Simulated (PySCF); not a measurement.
Someone meant to run BLYP/def2-SVP (PySCF) on C3H6, triplet, geometry from GFN2-xTB (a higher spin typed on purpose: for a closed-shell molecule this is an excited state).

Input for PySCF:
```python
from pyscf import gto, scf, dft

mol = gto.M(
    atom='''
C    -1.241870    0.001745   -0.183259
C     0.094920    0.162232    0.457562
C     1.324272   -0.137884   -0.196935
H    -1.811057   -0.803513    0.293912
H    -1.836059    0.912801   -0.075603
H    -1.138335   -0.230775   -1.240192
H     0.095381    0.485658    1.492119
H     1.869677    0.607555   -0.757171
H     1.756461   -1.128285   -0.177273
''',
    basis='def2-svp',
    charge=0,
    spin=2,
    verbose=4,
)

mf = dft.UKS(mol)
mf.xc = 'blyp'
mf.grids.level = 0
mf.kernel()
mf.analyze()
```

It wrote (shortened):

```
PySCF version 2.14.0

[INPUT] verbose = 4
[INPUT] num. atoms = 9
[INPUT] num. electrons = 24
[INPUT] charge = 0
[INPUT] spin (= nelec alpha-beta = 2S) = 2
[INPUT] symmetry False subgroup None
[INPUT] Mole.unit = angstrom
[INPUT] Symbol           X                Y                Z      unit          X                Y                Z       unit  Magmom
[...]
nuclear repulsion = 69.4483820934152
number of shells = 36
number of NR pGTOs = 114
number of NR cGTOs = 72
basis = def2-svp
ecp = {}

******** <class 'pyscf.dft.uks.UKS'> ********
method = UKS
initial guess = minao
damping factor = 0
level_shift factor = 0
DIIS = <class 'pyscf.scf.diis.CDIIS'>
diis_start_cycle = 1
diis_space = 8
diis_damp = 0
SCF conv_tol = 1e-09
SCF conv_tol_grad = None
SCF max_cycles = 50
direct_scf = True
direct_scf_tol = 1e-13
number electrons alpha = 13  beta = 11
XC library pyscf.dft.libxc version 7.1.2
    S. Lehtola, C. Steigemann, M. J. T. Oliveira, and M. A. L. Marques,  SoftwareX 7, 1–5 (2018)
XC functionals = blyp
    A. D. Becke,  Phys. Rev. A 38, 3098 (1988)
    C. Lee, W. Yang, and R. G. Parr,  Phys. Rev. B 37, 785 (1988)
    B. Miehlich, A. Savin, H. Stoll, and H. Preuss,  Chem. Phys. Lett. 157, 200 (1989)
radial grids:
    Treutler-Ahlrichs [JCP 102, 346 (1995); DOI:10.1063/1.469408] (M4) radial grids

becke partition: Becke, JCP 88, 2547 (1988); DOI:10.1063/1.454033
pruning grids: <function nwchem_prune>
grids dens level: 0
symmetrized grids: False
atomic radii adjust function: <function treutler_atomic_radii_adjust>
small_rho_cutoff = 0
Set gradient conv threshold to 3.16228e-05
tot grids = 6984
init E= -117.610384375977

cycle= 1 E= -117.556640061485  delta_E= 0.0537  |g|= 0.282  |ddm|= 2.11
cycle= 2 E= -117.510648051152  delta_E= 0.046  |g|= 0.404  |ddm|= 0.821
cycle= 3 E= -117.60613198208  delta_E= -0.0955  |g|= 0.0241  |ddm|= 0.506
cycle= 4 E= -117.606287150668  delta_E= -0.000155  |g|= 0.0184  |ddm|= 0.0512
cycle= 5 E= -117.606465352622  delta_E= -0.000178  |g|= 0.00348  |ddm|= 0.0219
cycle= 6 E= -117.606471959886  delta_E= -6.61e-06  |g|= 0.000779  |ddm|= 0.00507
cycle= 7 E= -117.606472262902  delta_E= -3.03e-07  |g|= 0.000479  |ddm|= 0.00175
cycle= 8 E= -117.606472382102  delta_E= -1.19e-07  |g|= 0.000149  |ddm|= 0.000614
cycle= 9 E= -117.606472395131  delta_E= -1.3e-08  |g|= 2.74e-05  |ddm|= 0.000294
cycle= 10 E= -117.606472395673  delta_E= -5.42e-10  |g|= 4.14e-06  |ddm|= 6.43e-05
[...]
converged SCF energy = -117.606472395683  <S^2> = 2.003309  2S+1 = 3.0022052
Total Energy =                        -117.606472395682815
[...]
spin_pop of  2 C 3px       0.00227
spin_pop of  2 C 3py       0.00106
spin_pop of  2 C 3pz       0.00591
spin_pop of  2 C 3dxy      0.00043
spin_pop of  2 C 3dyz     -0.00001
spin_pop of  2 C 3dz^2    -0.00020
spin_pop of  2 C 3dxz     -0.00044
spin_pop of  2 C 3dx2-y2   -0.00001
spin_pop of  3 H 1s        0.04876
spin_pop of  3 H 2s        0.00058
spin_pop of  3 H 2px       0.00001
spin_pop of  3 H 2py       0.00001
spin_pop of  3 H 2pz       0.00011
spin_pop of  4 H 1s        0.03652
spin_pop of  4 H 2s        0.00045
spin_pop of  4 H 2px       0.00000
spin_pop of  4 H 2py       0.00004
spin_pop of  4 H 2pz       0.00007
spin_pop of  5 H 1s        0.00005
spin_pop of  5 H 2s        0.00111
spin_pop of  5 H 2px       0.00001
spin_pop of  5 H 2py       0.00004
spin_pop of  5 H 2pz       0.00000
spin_pop of  6 H 1s        0.02396
spin_pop of  6 H 2s        0.00056
spin_pop of  6 H 2px       0.00008
spin_pop of  6 H 2py       0.00057
spin_pop of  6 H 2pz      -0.00001
spin_pop of  7 H 1s        0.02535
spin_pop of  7 H 2s        0.00066
spin_pop of  7 H 2px       0.00011
spin_pop of  7 H 2py       0.00005
spin_pop of  7 H 2pz       0.00034
spin_pop of  8 H 1s        0.02780
spin_pop of  8 H 2s        0.00072
spin_pop of  8 H 2px       0.00013
spin_pop of  8 H 2py      -0.00001
spin_pop of  8 H 2pz       0.00038
 ** Mulliken Spin Density (per atom)  **
spin density of  0 C =      0.00957
spin density of  1 C =      0.87649
spin density of  2 C =      0.94549
spin density of  3 H =      0.04946
spin density of  4 H =      0.03707
spin density of  5 H =      0.00121
spin density of  6 H =      0.02517
spin density of  7 H =      0.02652
spin density of  8 H =      0.02902
 ** Mulliken pop alpha/beta on meta-lowdin orthogonal AOs **
 ** Mulliken pop       alpha | beta **
In total            13.00000 | 11.00000
 ** Mulliken atomic charges   ( Nelec_alpha | Nelec_beta ) **
charge of  0C =     -0.28108  (     3.14533      3.13576 )
charge of  1C =     -0.10344  (     3.48996      2.61348 )
charge of  2C =     -0.21766  (     3.58158      2.63609 )
charge of  3H =      0.10232  (     0.47357      0.42411 )
charge of  4H =      0.10290  (     0.46708      0.43001 )
charge of  5H =      0.09964  (     0.45078      0.44957 )
charge of  6H =      0.09403  (     0.46557      0.44040 )
charge of  7H =      0.10231  (     0.46211      0.43559 )
charge of  8H =      0.10098  (     0.46402      0.43500 )
Dipole moment(X, Y, Z, Debye): -0.29925, -0.03525, -0.01776
```

Task: Find the mistake and give the fix.

Result: grids.level = 0 is too coarse. The run ends without an error, but with the wrong result: -117.60647 Eh against -117.63606 Eh for the correct input (18.57 kcal/mol). Signs: electrons on the grid 23.993 in place of 24.000. Mend: leave the default.
```diff
 mf.xc = 'blyp'
-mf.grids.level = 0
 mf.kernel()
```
